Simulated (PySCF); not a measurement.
Delta-SCF ions had no search for a lower state. Excitations are Tamm–Dancoff values on a coarser integration grid. The basis has no diffuse functions, so Rydberg states are missing or too high.

**C5H8O2 with the pieces (SMILES) CC(=O)CC(C)=O (charge 0, multiplicity 1)**

Method: ωB97X-D3(BJ)/def2-TZVP // B3LYP-D3(BJ)/def2-SVP run with PySCF.

| Quantity | Result |
|---|---|
| HOMO | -9.90 eV |
| dipole moment | 0.343 e·Å |
| LUMO | 0.98 eV |
| HOMO–LUMO gap | 10.87 eV |
| S1 excitation (TDA) | 4.39 eV |
| S1 oscillator strength | 0.005 |
| brightest of the four lowest singlets (TDA) | 7.60 eV |
| T1 excitation (TDA) | 3.82 eV |
| S1–T1 gap (TDA) | 0.57 eV |
| vertical ionisation energy (Delta-SCF) | 9.82 eV |
| total energy | -346.0592 Ha |
| cost | about 14 core-minutes (a rough figure) |

```xyz
15

C     -2.1051    -0.6721     0.3510
C     -0.7906    -0.2002     0.9229
O     -0.2586    -0.7068     1.8842
C     -0.1059     0.9359     0.1535
C      0.7824     0.2799    -0.9106
C      2.1866    -0.0532    -0.4693
O      0.3404     0.0030    -2.0023
H     -2.4342    -1.5891     0.8562
H     -2.8665     0.1159     0.4771
H     -1.9957    -0.8383    -0.7332
H     -0.8440     1.5687    -0.3574
H      0.4944     1.5196     0.8644
H      2.6888    -0.6691    -1.2262
H      2.7545     0.8792    -0.3119
H      2.1534    -0.5734     0.5019
```
Charge 0, spin multiplicity 1.
